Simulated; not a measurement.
# Worked example: the barrier

An elementary step of CH9NSi2, singlet (CH₉NSi₂ ([CH3][NH][SiH2][SiH3]) → Si₂H₄ ([SiH][SiH3]) + CH₅N ([CH3][NH2]) (still joined by a long Si–N bond); bonds formed: N2–H4; bonds broken: Si1–H4; bonds weakened to dative contacts: Si1–N2). “Start” is the structure reached by relaxing down from the saddle towards the reactants; PBE0-D4/def2-TZVP structures. The saddle:

```
13
angstrom
Si 0.0393 -0.1607 1.3663
N -0.4644 1.2958 0.2774
C 0.2368 1.4658 -0.9732
H 0.4493 1.3926 1.3238
H -1.1992 -0.3269 2.1933
Si 0.2092 -2.1172 0.0688
H -1.4147 1.6446 0.2846
H 1.2952 1.2276 -0.8113
H -0.1310 0.7873 -1.7526
H 0.1715 2.4939 -1.3370
H 0.5849 -3.2499 0.9605
H -1.0537 -2.4793 -0.6401
H 1.2767 -1.9737 -0.9607
```

Computed with an electronic-structure code (basis: def2-TZVPP and def2-QZVPP); correlated methods freeze the cores.

Energies in eV:

| quantity | saddle | start |
| --- | --- | --- |
| Hartree–Fock, triple zeta (X = 3) | -18377.25300 | -18380.99749 |
| Hartree–Fock, quadruple zeta (X = 4) | -18377.87569 | -18381.62582 |
| MP2 correlation, X = 3 | -18.40312 | -17.59293 |
| MP2 correlation, X = 4 | -19.62883 | -18.81492 |
| CCSD(T) correlation, X = 3 | -20.78994 | -19.98502 |

Task: Work out the barrier at the basis limit: extrapolate Hartree–Fock as E(X) = E∞ + A exp(−7.88 √X) and the MP2 correlation as E(X) = E∞ + B X^−2.97 (the exponents that Neese and Valeev fitted for def2-TZVPP and QZVPP), then add CCSD(T) − MP2 in triple zeta.

Result: Each step is linear, so take the differences first (saddle − start): Hartree–Fock 3.74449 (X = 3) and 3.75013 (X = 4); MP2 correlation -0.81019 and -0.81391; CCSD(T) correlation -0.80492.
Two points give E∞ = E(4) + w [E(4) − E(3)], with w = 1/(exp(7.88 (2 − √3)) − 1) = 0.1377 for Hartree–Fock and w = 1/((4/3)^2.97 − 1) = 0.7407 for the correlation.
Hartree–Fock: 3.75013 + 0.1377 × 0.00564 = 3.7509 eV.
MP2 correlation: -0.81391 + 0.7407 × (-0.00372) = -0.8167 eV.
CCSD(T) − MP2: -0.80492 − (-0.81019) = 0.0053 eV.
Sum: 3.7509 + (-0.8167) + 0.0053 = 2.9395 eV, or 67.79 kcal/mol. Plain CCSD(T) in triple zeta gives 2.9396 eV, so the larger basis shifts the result by -0.0001 eV.

No T1 diagnostic of these runs exceeds 0.015. The restricted Hartree–Fock reference is unstable towards an unrestricted one at one or more of these structures.

Losses and insertions of silylenes and their heavier kin drive the gas-phase chemistry of silicon and germanium vapour deposition.

Labels in which every atom is bracketed show which atoms are joined, not bond orders.

For scale, one of the runs: CCSD(T)/def2-TZVPP, 272 basis functions, launched by `dft run in.yaml --threads 4 --pin off --events-out ev --progress --plain --max-ram 9574MiB`. Hardware: 4 CPU threads of an Intel Xeon, shared host. Wall time 2.9 min; peak host memory 6.8 GiB.
